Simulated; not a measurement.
Species: Sr2+. Configuration: [Ar] 3d9 4s2 4p6 4f1 (not the ground configuration). All-electron calculation, Dirac Kohn-Sham, PW91, spin-unpolarised, spherical densities, finite nucleus; open shells fill j = l - 1/2 first; Fermi nuclear charge, rms radius 4.224 fm. Program: a radial shooting solver on a logarithmic mesh with Libxc functionals.

X-ray form factor f0, the Fourier transform of the density (f0(0) = 36):

sin(theta)/lambda (1/angstrom)  f0 (electrons)
0.05                                    35.110
0.1                                     33.437
0.15                                    31.624
0.2                                     29.600
0.25                                    27.491
0.3                                     25.482
0.4                                     22.082
0.5                                     19.474
0.6                                     17.354
0.8                                     13.765
1                                       10.831
1.25                                     8.282
1.5                                      6.797
2                                        5.334

The run behind this needed 0.13 s (wall time) on one thread of Arm Neoverse V2. The host was shared with other jobs.
